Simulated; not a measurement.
A set of 12 reactions (group exchange), with CCSD(T)/CBS values in kJ/mol:

```tsv
reaction	ΔE
`[SiH3][NH][AlH][TeH]` + `C[SiH](O)F` → `C[Si](O)(F)[TeH]` + `[AlH2][NH][SiH3]`	59.3
`C[Si](C)(N)F` + `BF` → `C[Si](C)(F)BF` + NH₃	108.0
`ClC[SiH2]Cl` + SiH₄ → `[SiH3][SiH2]CCl` + HCl	101.2
`CO[SiH2]S[SiH3]` + `[SiH3][GaH2]` → `[SiH3][SiH2][GaH2]` + `CO[SiH2]S`	57.2
`N#[C][Sn]([Cl])([Cl])[Cl]` + `OC(F)[SiH3]` → `N#CC(O)(F)[SiH3]` + `[Cl][SnH]([Cl])[Cl]`	30.2
`C=C([SiH3])CC` + `Cl[SiH2]Cl` → `CC[SiH](Cl)Cl` + `C=C[SiH3]`	-39.4
`C[S][GeH2][CH3]` + `FCF` → `[CH3][GeH2][CH](F)F` + CH₃SH	86.2
`[SiH3][SiH2][GeH2][SiH2][SiH3]` + `FCF` → `FC(F)[SiH2][SiH3]` + `[SiH3][SiH2][GeH3]`	66.0
`[Br][InH2]` + `C#C` → `C#[C][InH2]` + HBr	117.9
`BBC` + `F/C=C(\F)Cl` → `B/C=C(\F)Cl` + `CBF`	-308.5
`CN[Si](O)(F)Cl` + `COCF` → `COC(C)F` + `N[Si](O)(F)Cl`	-67.4
`C=[C]([AlH2])S` + `[SiH3][SiH2]Cl` → `[AlH2][SiH2][SiH2]Cl` + `C=CS`	-17.0
```

Gas-phase electronic energies from the program, PBE0-D4/def2-TZVP geometries. CCSD(T)/CBS adds triple-zeta CCSD(T) − MP2 to the extrapolated MP2 energy (def2 sets, frozen cores). This one scheme is used for every species. Double bonds are as drawn, so ΔE can hold a change between cis and trans. DFT in def2-TZVPP. B3LYP here is the variant with VWN-RPA as its local correlation; programs differ in this. Elements past krypton have def2 core potentials. For Br, Ga, Ge, In, Sn, Te outer-core shells are correlated without core-valence functions, which leaves a few kJ/mol of doubt a bond. Scalar relativity is left out up to krypton. One conformer a species, not always the lowest. Close contacts that the SMILES don't draw, and that count in the energies: Cl···Al 2.53 Å in `[AlH2][SiH2][SiH2]Cl`.

Question: Give the mean, mean absolute and largest difference (level minus CCSD(T)/CBS, kJ/mol) for: PBE-D4, r2SCAN-D4, PBE0-D4, B2PLYP, PBE, r2SCAN, PBE0, B3LYP, MP2/def2-TZVPP, CCSD(T)/def2-TZVPP, MP2/def2-QZVPP, SCS-MP2/def2-QZVPP, HF/CBS(def2), MP2/CBS(def2). (An estimate is asked.)

Answer: the program gave:
| level | mean | mean absolute | largest |
| --- | --- | --- | --- |
| PBE-D4 | -5.8 | 9.6 | -18.0 |
| r2SCAN-D4 | -3.3 | 4.4 | -16.3 |
| PBE0-D4 | -3.2 | 6.9 | -15.4 |
| B2PLYP | -0.6 | 3.5 | -9.3 |
| PBE | -6.7 | 10.2 | -18.0 |
| r2SCAN | -3.6 | 4.8 | -16.4 |
| PBE0 | -4.0 | 6.7 | -15.6 |
| B3LYP | -2.0 | 6.1 | -16.2 |
| MP2/def2-TZVPP | 1.3 | 6.0 | -19.2 |
| CCSD(T)/def2-TZVPP | -1.2 | 2.1 | -11.1 |
| MP2/def2-QZVPP | 2.0 | 5.8 | -18.2 |
| SCS-MP2/def2-QZVPP | 2.6 | 5.3 | 10.9 |
| HF/CBS(def2) | 6.3 | 9.3 | 25.7 |
| MP2/CBS(def2) | 2.5 | 5.8 | -17.8 |

The largest T1 diagnostic in the set is 0.015, for `C#[C][InH2]` (customary mark 0.02).

CCSD(T)/CBS is a level of theory with its own doubt, and the functionals carry their triple-zeta basis error, so these figures describe this set and don't rank the functionals.

Wall times of runs on species here (2 to 17 atoms): PBE-D4/def2-TZVPP single point (47 runs), 0.25 to 11 s each on 2 to 4 threads, plus one NVIDIA H100 GPU for 2 of the runs; r2SCAN-D4/def2-TZVPP single point (47 runs), 0.6 to 16 s each on 2 to 4 threads, plus one NVIDIA H100 GPU for 2 of the runs; PBE0-D4/def2-TZVP relaxation (47 runs), 0.65 s to 1.9 min each on 2 to 4 threads, plus one NVIDIA H100 GPU for 3 of the runs; PBE0-D4/def2-TZVP vibrational analysis (38 runs), 1.5 s to 4 min each on 2 to 4 threads, plus one NVIDIA H100 GPU for one of the runs. They ran on various AMD EPYC, Arm Neoverse and Intel Xeon processors (where recorded). Some hosts and some GPUs were shared, and the program was a development build.
